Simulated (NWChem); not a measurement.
```tsv
	SMILES	formula	geometry optimised at
A	[O+]#[C-]->[Ag][I]	CAgIO	PBE0/def2-SVP
B	O[Si](O)(O)F	SiH3O3F	PBE0/def2-SVP
C	[SbH]([OH])[OH]	SbH3O2	PBE0/def2-SVP
D	[NH2][HfH2][NH2]	HfN2H6	PBE0/def2-SVP
```

Problem. Rank by dipole moment, lowest first, as NWChem gives it at TPSSh/def2-SVP; def2 core potentials past Kr. Flexible species stand in one conformer each, which need not be the lowest.

Solution. B (0.46 D), C (1.06 D), D (2.77 D), A (5.34 D)
